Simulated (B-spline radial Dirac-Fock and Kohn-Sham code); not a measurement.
**Electron momentum distribution of Po⁵⁶⁺: Compton profiles**

System: polonium as Po⁵⁶⁺, configuration [Ar] 3d10.

The run's input, task.json:

```json
{"items": [{
  "Z": 84,
  "q": 56,
  "cfg": [[1, 0, 2], [2, 0, 2], [2, 1, 6], [3, 0, 2], [3, 1, 6], [3, 2, 10]],
  "A": 209,
  "rrms": 5.5628,
  "do": ["scatter"],
  "s": [0.0, 0.05, 0.1, 0.15, 0.2, 0.25, 0.3, 0.35, 0.4, 0.45, 0.5, 0.6, 0.7, 0.8, 0.9, 1.0, 1.1, 1.2, 1.4, 1.6, 1.8, 2.0, 2.5, 3.0, 3.5, 4.0, 5.0, 6.0],
  "pz": [0, 0.1, 0.2, 0.3, 0.4, 0.5, 0.6, 0.8, 1.0, 1.2, 1.4, 1.6, 1.8, 2.0, 2.5, 3.0, 4.0, 5.0, 7.0, 10.0, 15.0, 20.0, 30.0, 40.0, 60.0, 100.0],
  "hv_scatter": [2000, 10000, 17479.3, 20000, 30000, 100000, 200000, 1000000]
}]}
```

Run with: `python xray_run.py task.json out`

Level of theory: the impulse approximation on Dirac-Fock densities; an atomic code on a B-spline grid. pz is in atomic units of momentum; subshell profiles are per electron, for a selection of subshells; open shells are spread over both j values by their weights.

```
 pz   J total   J 3s1/2   J 3p1/2   J 3d3/2   J 3d5/2
  0    0.8093    0.0642    0.0377    0.0264    0.0271
0.8    0.8075    0.0634    0.0377    0.0264    0.0271
  1    0.8065    0.0629    0.0377    0.0264    0.0271
1.2    0.8052    0.0623    0.0377    0.0264    0.0271
1.4    0.8037    0.0617    0.0377    0.0264    0.0271
1.6    0.8020    0.0609    0.0377    0.0264    0.0271
1.8    0.8001    0.0601    0.0377    0.0264    0.0271
  2    0.7979    0.0592    0.0377    0.0264    0.0271
2.5    0.7916    0.0566    0.0376    0.0264    0.0271
  3    0.7838    0.0535    0.0375    0.0264    0.0271
  4    0.7640    0.0466    0.0370    0.0264    0.0270
  5    0.7388    0.0390    0.0360    0.0263    0.0270
  7    0.6742    0.0246    0.0324    0.0259    0.0265
 10    0.5542    0.0106    0.0237    0.0240    0.0245
 15    0.3585   0.00528   0.00929    0.0172    0.0171
 20    0.2231   0.00492   0.00287   0.00981   0.00942
 30   0.09425   0.00164   0.00148   0.00233   0.00209
 40   0.04579  0.000328   0.00118  0.000530  0.000445
 60   0.01516  0.000166  0.000373  3.90e-05  2.87e-05
100  0.003399  6.94e-05  3.86e-05    < 1e-6    < 1e-6
```

J(0) = 0.8093. The 3p3/2 subshell gives the largest part, 20 %.

Mean momentum ⟨p⟩ by subshell (a.u.): 1s1/2 94.4, 2s1/2 33.8, 2p1/2 44.1, 2p3/2 37.3, 3s1/2 17.4, 3p1/2 20.7, 3p3/2 18.7, 3d3/2 22.4, 3d5/2 21.7.

Values without a named source are computed, but for edge energies of neutral atoms, which are taken from tables.
